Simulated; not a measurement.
The numbers below are computed, except where a source is named.
The hassium ion Hs16+, 92 electrons, occupied as [Rn] 5f6.

Level of theory: Dirac Kohn-Sham, BLYP, spin-unpolarised, spherical densities, finite nucleus; open shells fill j = l - 1/2 first; Fermi nuclear charge, rms radius 5.97 fm (estimated from 0.836 A^(1/3) + 0.57 fm) (a radial shooting solver on a logarithmic mesh with Libxc functionals).

Energy parts (eV):
part                       energy
total                 -1164002.37
kinetic                1599439.47
electron-nucleus      -3133868.70
Hartree                 387824.65
exchange-correlation    -17397.80

Orbitals (lengths in bohr, moments of r in powers of bohr; <r^-3> diverges for s and p1/2; r(max) is where P^2 peaks):
orbital  occ.  eigenvalue (eV)       <r^4>      <r^2>    r(max)  <r^-3>  small-component weight
1s1/2       2        -173834.0   7.873e-08  0.0001601  0.005810       -                1.88e-01
2s1/2       2        -34978.75   9.694e-06   0.002289   0.03715       -                4.59e-02
2p1/2       2        -34030.12   5.157e-06   0.001497   0.02481       -                4.64e-02
2p3/2       4        -25197.95  0.00001386   0.002647   0.03611   64350                3.59e-02
3s1/2       2        -9531.429   0.0003469    0.01503    0.1064       -                1.61e-02
3p1/2       2        -9072.896   0.0002823    0.01319   0.09710       -                1.61e-02
3p3/2       4        -6955.260   0.0005756    0.01916    0.1191   17190                1.30e-02
3d3/2       4        -6235.597   0.0003492    0.01408   0.09031    3104                1.29e-02
3d5/2       6        -5857.331   0.0004204    0.01561   0.09580    2133                1.22e-02
4s1/2       2        -2911.141    0.006554    0.06769    0.2354       -                6.20e-03
4p1/2       2        -2689.999    0.006364    0.06594    0.2298       -                6.12e-03
4p3/2       4        -2094.051     0.01178    0.09029    0.2703    4961                4.93e-03
4d3/2       4        -1748.401     0.01130    0.08624    0.2564   871.6                4.70e-03
4d5/2       6        -1648.331     0.01316    0.09328    0.2670   578.3                4.45e-03
4f5/2       6        -1194.597     0.01106    0.08083    0.2193   155.7                4.10e-03
4f7/2       8        -1165.515     0.01186    0.08394    0.2238   142.0                4.00e-03
5s1/2       2        -975.0659     0.09465     0.2617    0.4702       -                2.33e-03
5p1/2       2        -877.7524      0.1038     0.2723    0.4755       -                2.23e-03
5p3/2       4        -706.8687      0.1850     0.3644    0.5505    1432                1.78e-03
5d3/2       4        -562.7064      0.2385     0.4077    0.5697   230.0                1.57e-03
5d5/2       6        -536.7585      0.2748     0.4380    0.5906   151.1                1.48e-03
5f5/2       6        -364.4895      0.4665     0.5529    0.6308   32.43                1.14e-03
5f7/2       0        -358.5628      0.4960     0.5706    0.6412   29.43                1.11e-03
6s1/2       2        -398.6498       1.207     0.9462    0.9017       -                8.33e-04
6p1/2       2        -360.0046       1.452      1.034    0.9374       -                7.70e-04
6p3/2       4        -311.1517       2.419      1.340     1.074   417.0                6.27e-04

The highest occupied level is 6p3/2 at -311.15 eV. The configuration is held as typed, so some empty levels lie below it. The density falls to 0.001 e/bohr^3 at r = 2.21 bohr. Summed over all electrons, <r^2> = 22.41 bohr^2, which gives a Langevin (diamagnetic) susceptibility term of -17.8 x 10^-6 cm^3/mol. The electron density at the nucleus is 2.461e+07 e/bohr^3.

Cost: the calculation behind this took 0.17 s on one thread (processor not recorded).
